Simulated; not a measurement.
All-electron atom: Cr IV in [Ar] 3d3. Method: scalar-relativistic Kohn-Sham, r2SCAN, spin-polarised, spherical densities, finite nucleus; open shells are filled with parallel spins first; meta-GGA in the generalised Kohn-Sham scheme; Fermi nuclear charge, rms radius 3.6452 fm; computed with a radial shooting solver on a logarithmic mesh with Libxc functionals.

Normalised radial functions P(r) = r R(r), r in bohr:

```
   r/bohr * 3s up (the largest magnitude, 1.19, reaches the edge; | marks zero)
 0.004858                             |  *
 0.006963                             |   *
 0.009981                             |    *
  0.01431                             |     *
   0.0205                             |      *
  0.02939                             |       *
  0.04212                             |      *
  0.06038                             |    *
  0.08654                            *|
    0.125                     *       |
   0.1792               *             |
   0.2569                 *           |
   0.3682                             |*
   0.5278                             |                 *
   0.7564                             |                          *
    1.084                             |                    *
    1.554                             |        *
    2.228                             | *
    3.193                             *
```

3s up: eigenvalue -117.16 eV, 2 radial nodes at r = 0.0831, 0.360 bohr, <r> = 0.887 bohr, 90 % of the charge inside 1.32 bohr.

The calculation behind this took 0.16 s (wall time) on one thread (processor not recorded).
